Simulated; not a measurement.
Gas-phase electronic energies from the program, PBE0-D4/def2-TZVP geometries. CBS: MP2 limit from def2 TZ/QZ plus the TZ coupled-cluster correction, frozen cores. This one scheme is used for every species. Functionals use def2-TZVPP. B3LYP here is the variant with VWN-RPA as its local correlation; programs differ in this. Each species was taken in one conformer, which may not be the lowest.

`N[SiH2][SiH3]` + `[CH3][AlH][OH]` → `[CH3][AlH][O][SiH2][SiH3]` + NH₃  (ligand exchange at the Si–N bond)

| level | ΔE (kcal/mol) | difference from CCSD(T)/CBS |
| --- | --- | --- |
| PBE-D4 | -14.1 | 1.6 |
| r2SCAN-D4 | -15.4 | 0.3 |
| PBE0-D4 | -14.8 | 0.9 |
| B3LYP-D4 | -16.2 | -0.5 |
| ωB97X-V | -15.2 | 0.5 |
| ωB97M-V | -15.1 | 0.6 |
| B2PLYP | -15.1 | 0.6 |
| PBE | -13.0 | 2.7 |
| r2SCAN | -15.0 | 0.7 |
| PBE0 | -13.7 | 2.0 |
| B3LYP | -14.5 | 1.2 |
| HF/def2-TZVPP | -17.0 | -1.3 |
| MP2/def2-TZVPP | -15.5 | 0.2 |
| SCS-MP2/def2-TZVPP | -15.9 | -0.2 |
| CCSD/def2-TZVPP | -15.9 | -0.2 |
| CCSD(T)/def2-TZVPP | -15.8 | -0.1 |
| HF/def2-QZVPP | -17.3 | -1.6 |
| MP2/def2-QZVPP | -15.5 | 0.2 |
| SCS-MP2/def2-QZVPP | -15.9 | -0.2 |
| HF/CBS(def2) | -17.3 | -1.6 |
| MP2/CBS(def2) | -15.4 | 0.3 |
| CCSD/CBS(def2) | -15.8 | -0.1 |
| CCSD(T)/CBS | -15.7 | 0 |

Largest T1 diagnostic among the species: 0.012.

In def2-TZVPP, CCSD(T) changes the Hartree–Fock value by +1.2 kcal/mol (the triples alone add +0.1 kcal/mol) and MP2 changes it by +1.5 kcal/mol. From PBE to PBE0 (25 % exact exchange), in def2-TZVPP and without D4, ΔE moves by −0.7 kcal/mol. The D4 term adds −1.7 kcal/mol with B3LYP and −1.1 kcal/mol with PBE0; it sums over pairs of atoms, weighted by their polarisabilities, and B3LYP, whose exchange is more repulsive, gets the larger term.

CCSD(T)/CBS has its own doubt, a few kJ/mol and more with outer-core shells, so smaller differences from it don't rank the levels.

Wall times of runs on species here (4 to 14 atoms): PBE-D4/def2-TZVPP single point (4 runs), 1.1 to 6 s each on 2 to 4 threads; B97M-V/def2-TZVPP single point (3 runs), 1.2 to 15 s each on 2 threads; wB97M-V/def2-TZVPP single point (4 runs), 1.9 to 23 s each on 2 to 4 threads; PBE0-D4/def2-TZVP vibrational analysis (2 runs), 7.5 to 98 s each on 2 threads. They ran on AMD EPYC 7R13 or Arm Neoverse V1 (where recorded). Some hosts were shared with other jobs. The program was a development build.
